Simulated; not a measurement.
A geometry optimisation was started from the structure below. [InHCl3]−, start shape: square planar, trans Cl/Cl, Cl/H.

```xyz
5

In     0.0000    -0.1474     0.0000
Cl     2.5328    -0.1474     0.0000
Cl     0.0000     2.3854     0.0000
Cl    -2.5328    -0.1474     0.0000
H      0.0000    -1.9432     0.0000
```
Charge -1, spin multiplicity 1.

Method: PBE0-D3(BJ)/def2-TZVPD with def2 ECPs, restricted as run.

After 6 energy evaluations the energy has fallen by 12.06 kJ/mol and the intended bonds are there, in a shape that is square planar, trans Cl/Cl, Cl/H. The end point (C2v): first-order saddle, 150i cm⁻¹. The lowest imaginary mode moves mainly H5. The symmetry of the start probably held the run here.
Followed downhill from there, the structure relaxes by a further 116.1 kJ/mol and now the bonds are those of the previous point, in a shape that is tetrahedral (now against before: Cl–In 2.41 against 2.38/2.52 Å; sorted bond angles differing by up to 73°). The end point (C3v): minimum.

Final geometry:
Bond lengths (Å): In1–Cl2 2.407, In1–Cl3 2.408, In1–Cl4 2.407, In1–H5 1.728; angles (°): Cl2–In1–Cl3 106.3, Cl2–In1–Cl4 106.3, Cl2–In1–H5 112.5, Cl3–In1–Cl4 106.3, Cl3–In1–H5 112.5, Cl4–In1–H5 112.5.

Bonds are judged by distance (1.2 times the sum of covalent radii, 1.32 for bridging hydrogen, 1.5 where pieces are held stiffly; atoms across a flat four-ring of two O, N, S or halogen bridges, and doubly bridged s-block atoms, are not joined).
